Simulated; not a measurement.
Reactions of ClH2NSn (`[NH2][Sn][Cl]`).

Isolated molecules relaxed with PBE0-D4/def2-TZVP; ΔE leaves out vibrations. CCSD(T)/CBS adds triple-zeta CCSD(T) − MP2 to the extrapolated MP2 energy (def2 sets, frozen cores). This one scheme is used for every species. Functionals use def2-TZVPP. def2 core potentials past Kr. For Sn, Ti, W outer-core shells are correlated without core-valence functions, which leaves a few kJ/mol of doubt a bond. Scalar relativity is left out up to krypton. Each species was taken in one conformer, which may not be the lowest.

```json
{"reaction": "`[NH2][Sn][Cl]` + HCl → `[Cl][Sn][Cl]` + NH₃", "MP2/CBS(def2) (eV)": "-0.90", "ωB97X-V (eV)": "-0.89", "CCSD(T)/CBS(def2) (eV)": "-0.88"}
{"reaction": "`[NH2][Sn][Cl]` + `CNC` → `C[N](C)[Sn][Cl]` + NH₃", "MP2/CBS(def2) (eV)": "-0.20", "ωB97X-V (eV)": "-0.03", "CCSD(T)/CBS(def2) (eV)": "-0.15"}
{"reaction": "`[NH2][Sn][Cl]` + H₂O → `[OH][Sn][Cl]` + NH₃", "MP2/CBS(def2) (eV)": "-0.16", "ωB97X-V (eV)": "-0.20", "CCSD(T)/CBS(def2) (eV)": "-0.17"}
{"reaction": "`[NH2][Sn][Cl]` + `[OH][Ti]([F])([SH])[Cl]` → `[NH2][Sn][SH]` + `[OH][Ti]([F])([Cl])[Cl]`", "MP2/CBS(def2) (eV)": "-0.13", "ωB97X-V (eV)": "-0.14", "CCSD(T)/CBS(def2) (eV)": "-0.13"}
{"reaction": "`[NH2][Sn][Cl]` + `C[N]=[W]([OH])([F])([Cl])[Cl]` → `[NH2][Sn][OH]` + `C[N]=[W]([F])([Cl])([Cl])[Cl]`", "MP2/CBS(def2) (eV)": "0.28", "ωB97X-V (eV)": "0.32", "CCSD(T)/CBS(def2) (eV)": "0.34"}
{"reaction": "`[NH2][Sn][Cl]` + `N[Si]N([SiH3])[SiH3]` → `[NH2][Sn][N]([SiH3])[SiH3]` + `N[Si]Cl`", "MP2/CBS(def2) (eV)": "0.39", "ωB97X-V (eV)": "0.48", "CCSD(T)/CBS(def2) (eV)": "0.41"}
```

Largest T1 diagnostic: 0.025, for `[OH][Ti]([F])([SH])[Cl]`, so its coupled-cluster energy is less sure.

Wall-clock times of runs on species here (2 to 13 atoms): PBE0-D4/def2-TZVPP single point (17 runs), 0.2 to 13 s each on 2 to 4 threads, plus one NVIDIA H100 GPU for 3 of the runs; PBE0-D4/def2-TZVP vibrational analysis (15 runs), 0.8 s to 4.2 min each on 2 to 4 threads, plus one NVIDIA H100 GPU for 2 of the runs. They ran on various AMD EPYC, Arm Neoverse and Intel Xeon processors (where recorded). Some hosts and some GPUs were shared with other jobs. The program was a development build.
